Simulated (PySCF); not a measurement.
# Correlation energy of At (astatine, neutral)

[Xe] 4f14 5d10 6s2 6p4 6d1, one real determinant (an excited configuration). Calculation: PySCF 2.14, in aug-cc-pwCVTZ-DK3 (11s10p8d5f1g, 125 functions); scalar relativity by spin-free X2C-1e. Frozen: [Xe] 4f14 5d10; 7 electrons correlated.

| level | correlation energy (mhartree) |
| --- | --- |
| CCSD | -105.41 |
| (T) | -3.83 |
| CCSD(T) | -109.24 |

Diagnostics: T1 = 0.0079, D1 = 0.0178, largest double amplitude 0.087.

The real determinant used has ⟨L²⟩ near 8 against 12 for a pure F term, so it mixes terms. Spin-orbit coupling is strong in this species (close to jj coupling), so the high-spin LS determinant is a model state, not a physical level. The outer electron is Rydberg-like, and this basis confines it to a smaller radius and binds it less than a complete one would.

Cost of the coupled-cluster step: 37 s of wall time on 1 thread of Neoverse-V1 (shared host), for 7 correlated electrons.

The reference is one real determinant that mixes LS terms of this configuration.

Spin-orbit coupling is strong in this species, so the high-spin LS determinant is a model state.
